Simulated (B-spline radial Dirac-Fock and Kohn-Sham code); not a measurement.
Form factor and incoherent scattering function of At⁺

System: At⁺, configuration [Xe] 4f14 5d10 6s1 6p5 (not the ground configuration).

Calculated with an atomic code on a B-spline grid, using Dirac-Fock orbitals of the configuration average with a finite nucleus. f₀ is the Fourier transform of the spherical electron density, S the Waller-Hartree incoherent function, and s = sin θ/λ. The electron scattering factor follows from the Mott-Bethe formula f_e = 0.023934 Å⁻¹·(Z − f₀)/s².

```
s (Å⁻¹)      f₀       S  f_e (Å)
      0  84.000   0.000        –
   0.05  82.818   1.422   20.886
    0.1  79.725   4.480   12.624
   0.15  75.681   7.582    9.913
    0.2  71.479  10.427    8.090
   0.25  67.486  13.104    6.707
    0.3  63.771  15.567    5.646
   0.35  60.297  17.815    4.827
    0.4  57.031  19.931    4.184
   0.45  53.963  21.987    3.668
    0.5  51.096  24.008    3.246
    0.6  45.984  27.906    2.594
    0.7  41.653  31.507    2.117
    0.8  37.961  34.735    1.759
    0.9  34.744  37.567    1.485
      1  31.874  40.039    1.272
    1.1  29.278  42.229    1.102
    1.2  26.923  44.217    0.965
    1.4  22.912  47.804    0.758
    1.6  19.824  51.037    0.609
    1.8  17.558  53.992    0.498
      2  15.918  56.696    0.413
    2.5  13.227  62.311    0.275
      3  11.090  66.338    0.197
    3.5   9.119  69.227    0.148
      4   7.499  71.425    0.116
      5   5.544  74.636    0.076
      6   4.635  76.864    0.053
```

f₀ starts at the number of electrons, 84, and has fallen to half at s ≈ 0.69 Å⁻¹. The sum of ⟨r²⟩ over the electrons is 66.49 bohr². For an ion f_e diverges as s goes to zero, because of the net charge.
